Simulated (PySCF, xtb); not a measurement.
Ge(H)2(vinyl)(OH) (C₂H₆GeO), SMILES C=[CH][GeH2][OH].

xtb with GFN2-xTB at its own geometry gives an orbital gap of 4.80 eV and a dipole moment of 2.00 D.

Coordinates come from a PBE0-D3(BJ)/def2-SVP optimisation. One conformer was computed; it need not be the lowest.

Problem. What does ωB97X/def2-TZVP (PySCF) give? (An estimate is asked for; the answer gives what the named calculation found.)

Solution. gap 11.98 eV (levels -10.51 and 1.47 eV), dipole 1.92 D.
